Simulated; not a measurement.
A structure relaxed at PBE0-D4/def2-TZVP, charge 0, multiplicity 1:

```
atom   x (Å)   y (Å)   z (Å)
  C1   0.357  -0.763  -1.335
  B2   0.529  -1.360   0.093
 Te3   0.065  -0.382   1.905
  C4  -0.636   1.496   1.144
  H5  -0.298  -1.417  -1.923
  H6  -0.038   0.252  -1.385
  H7   1.323  -0.783  -1.854
  H8   0.955  -2.466   0.259
  H9  -1.506   1.332   0.514
 H10  -0.911   2.110   2.000
 H11   0.159   1.981   0.583
```

Give its formula and SMILES.

C2H7BTe, `CB[Te]C`.

Point group (tolerance 0.08 Å, 0.16 Å for H)?

Cs.

Summarise the bond lengths by kind.

1 × B–C 1.557 Å; 6 × C–H 1.087 to 1.097 Å; 1 × B–Te 2.110 Å; 1 × B–H 1.197 Å; 1 × C–Te 2.144 Å.

Computed with an electronic-structure code.

Wall time of a run on this molecule (11 atoms): PBE0-D4/def2-TZVP relaxation, 28 s. It ran on 4 threads of Arm Neoverse V1. The host was shared, and the program was a development build.
